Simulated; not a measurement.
Species: H3GeO2, SMILES `[OH][GeH][OH]` (charge 0, multiplicity 2), formula H3GeO2.

How many basis functions does frozen-core CCSD(T)/cc-pVTZ // PBE0-D3(BJ)/def2-TZVP run with an electronic-structure code use, how many core orbitals are frozen, and how many electrons are correlated?

145 basis functions and 11 frozen orbitals, which leaves 29 correlated electrons (filled d shells below the valence shell are correlated). Core time is of the order of minutes.
